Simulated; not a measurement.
Reactions of `BCOCO`.

Gas-phase electronic energies from the program, PBE0-D4/def2-TZVP geometries. CCSD(T)/CBS is the MP2 limit (def2-TZVPP, def2-QZVPP) plus CCSD(T) − MP2 in def2-TZVPP, frozen cores. This one scheme is used for every species, atoms too. Functionals use def2-TZVPP. No spin–orbit coupling; open shells (•) take unrestricted orbitals. Spin–orbit coupling would lower the free atoms: a little for B, C, O. For Ge, Se outer-core shells are correlated without core-valence functions, so the limit isn't a true one: a few kJ/mol of doubt a bond, and 10 to 20 or more in all where bonds break to atoms. Scalar relativity is left out up to krypton. Each species was taken in one conformer, which may not be the lowest. Close contacts that the SMILES don't draw, and that count in the energies: O···B 1.68 Å in `BCO`.

```csv
reaction,CCSD(T)/CBS(def2) (kcal/mol)
`BCOCO` → `[CH2]` (triplet) + `BOCO`,60.7
`BCOCO` + H₂Se → `OC[SeH]` + `BCO`,?
`BCOCO` + CH₃OH → `BCOC` + `OCO`,-0.8
`BCOCO` + `C1N[SiH2]O1` → `OCN1CO[SiH2]1` + `BCO`,0.0
`BCOCO` + `O[SiH](S)Cl` → `BO[SiH](S)Cl` + `COCO`,-30.8
`BCOCO` → B• + 2 C• + 7 H• + 2 O•,?
`BCOCO` + `O[SiH2][GeH2][F]` → `BO[SiH2][GeH2][F]` + `COCO`,-31.8
```

Question: Fill in the missing values. (Estimate.)

Answer: the program gave: `BCOCO` + H₂Se → `OC[SeH]` + `BCO`: +1.6 kcal/mol; `BCOCO` → B• + 2 C• + 7 H• + 2 O•: +1074.0 kcal/mol.

Largest T1 diagnostic: 0.014, for B•.

Wall times of runs on species here (3 to 13 atoms): PBE0-D4/def2-TZVPP single point (16 runs), 0.5 to 4.6 s each on 2 to 4 threads, plus one NVIDIA H100 GPU for one of the runs; PBE0-D4/def2-TZVP vibrational analysis (9 runs), 1.9 s to 2.5 min each on 2 threads. They ran on various AMD EPYC, Arm Neoverse and Intel Xeon processors (where recorded). Some hosts and some GPUs were shared with other jobs. The program was a development build.
